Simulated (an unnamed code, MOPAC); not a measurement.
System: CH3Be, charge 1, multiplicity 1. SMILES: [Be+][CH3]
Geometry from a B3LYP-D3(BJ)/def2-TZVP (unnamed code) optimisation:
```
C
H 1 1.0941
H 1 1.0941 2 109.78
H 1 1.0941 2 109.78 3 -120.77
Be 1 1.6556 2 109.16 4 -119.62
```
Charge +1, spin multiplicity 1.

Wanted: vertical electron affinity to the doublet, in eV. Set-up: no dispersion term unless named; UHF or UKS for open shells; non-relativistic; no spin-orbit coupling; each state is the SCF solution reached for its charge and spin; six Cartesian d functions in 6-31G* and its kin unless marked 5d. Ab initio and DFT rows: single points at B3LYP-D3(BJ) geometries (unnamed code). Semi-empirical rows: differences of heats of formation at the shared geometry for vertical values. The spin state of an ion or metal species was assumed, not searched.

```json
[
 {"species": "charge 0, doublet", "coefficient": "-1", "E at B3LYP/6-31G* (unnamed code), Eh": "-54.59401", "E at wB97M-V/def2-TZVPD (unnamed code), Eh": "-54.56057", "heat of formation at PM3 (MOPAC), kcal/mol": "44.46"},
 {"species": "charge 1, singlet", "coefficient": "+1", "E at B3LYP/6-31G* (unnamed code), Eh": "-54.30675", "E at wB97M-V/def2-TZVPD (unnamed code), Eh": "-54.28190", "heat of formation at PM3 (MOPAC), kcal/mol": "228.50"}
]
```

 1 Eh = 27.2114 eV and 1 eV = 23.0605 kcal/mol.

Task: Work the quantity out at each level.

Result: 
- B3LYP/6-31G*: the sum of coefficient times E is 0.28726 Eh, or 7.817 eV. Result: 7.82 eV.
- wB97M-V/def2-TZVPD: the sum of coefficient times E is 0.27867 Eh, or 7.583 eV. Result: 7.58 eV.
- PM3: the sum of coefficient times heat of formation is 184.04 kcal/mol, or 7.98 eV.
